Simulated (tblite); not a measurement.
C6H16N2Si.
Numbering: `[CH3:1][Si:2]([CH3:3])([CH3:4])[N:5]1[CH2:6][CH2:7][CH2:8][NH:9]1` (hydrogens: H10, H11, H12 on C1; H13, H14, H15 on C3; H16, H17, H18 on C4; H19, H20 on C6; H21, H22 on C7; H23, H24 on C8; H25 on N9)

Structure optimised with GFN2-xTB, isolated species.

(1) List the bond lengths, angles and torsions at this level.

## Answers

(1) 
| bond | length (Å) | order |
| --- | --- | --- |
| C1–Si2, Si2–C4 | 1.902 | single |
| Si2–C3 | 1.917 | single |
| Si2–N5 | 1.740 | single |
| N5–C6 | 1.452 | single |
| C6–C7 | 1.541 | single |
| C7–C8 | 1.547 | single |
| C8–N9 | 1.460 | single |
| N5–N9 | 1.421 | single |
| C1–H10 and 8 like bonds | 1.085 | single |
| C6–H19 | 1.098 | single |
| C6–H20 | 1.087 | single |
| C7–H21, C7–H22 | 1.089 | single |
| C8–H23, C8–H24 | 1.091 | single |
| N9–H25 | 1.023 | single |

Bonds in one row agree within 0.01 Å and their mean is given. Orders are formal, as drawn. A selection of angles:
| angle | degrees |
| --- | --- |
| C1–Si2–C3 | 109.5 |
| C1–Si2–C4 | 112.0 |
| C1–Si2–N5 | 104.9 |
| C3–Si2–N5 | 116.1 |
| Si2–N5–C6 | 124.3 |
| Si2–N5–N9 | 115.9 |
| C6–N5–N9 | 106.4 |
| N5–C6–C7 | 105.0 |
| C6–C7–C8 | 102.6 |
| C7–C8–N9 | 106.1 |
| N5–N9–C8 | 104.9 |
| H25–N9–C8 | 109.3 |
| H25–N9–N5 | 107.0 |

Torsions: C1–Si2–N5–C6 174° (antiperiplanar); Si2–N5–C6–C7 105° (anticlinal); N5–C6–C7–C8 14° (synperiplanar); C6–C7–C8–N9 9° (synperiplanar); C7–C8–N9–N5 -30°; Si2–N5–N9–C8 -102° (anticlinal). The mirror-image conformer, all signs reversed, is as good.

The 5-membered ring N5–C6–C7–C8–N9 has internal angles of 102.6° to 106.4°; it is puckered, 0.16 Å rms from its mean plane, widest ring torsion 40°. Of the pairs four or more bonds apart, C4···H20 is among the closest relative to their van der Waals radii: 2.95 Å, 102 % of the sum of Bondi's values. N5 (hydrazine nitrogen) is pyramidal (angles 124.3°, 115.9° and 106.4°, sum 346.6°, 0.33 Å off the plane of its three neighbours). Si2 (four-coordinate silicon) is distorted tetrahedral (angles from 104.9° to 116.1°). N9 (hydrazine nitrogen) is pyramidal (angles 109.3°, 107.0° and 104.9°, sum 321.3°, 0.47 Å off the plane of its three neighbours).

Point group: C1 (no symmetry element, even within 0.4 Å). Its GFN2-xTB frequencies are all real (lowest 28 cm⁻¹). One conformer, not necessarily the lowest. 2 starts were optimised and ended at 0.00 and 4.23 kcal/mol (GFN2-xTB); the lowest of these is shown.

Time: 1.7 s of wall time. Hardware: an Arm Neoverse V1 with one thread, no GPU, shared host with 32 logical CPUs at a one-minute load of 24. That covers the optimisation of the geometry.

The numbers are calculated, not measured.
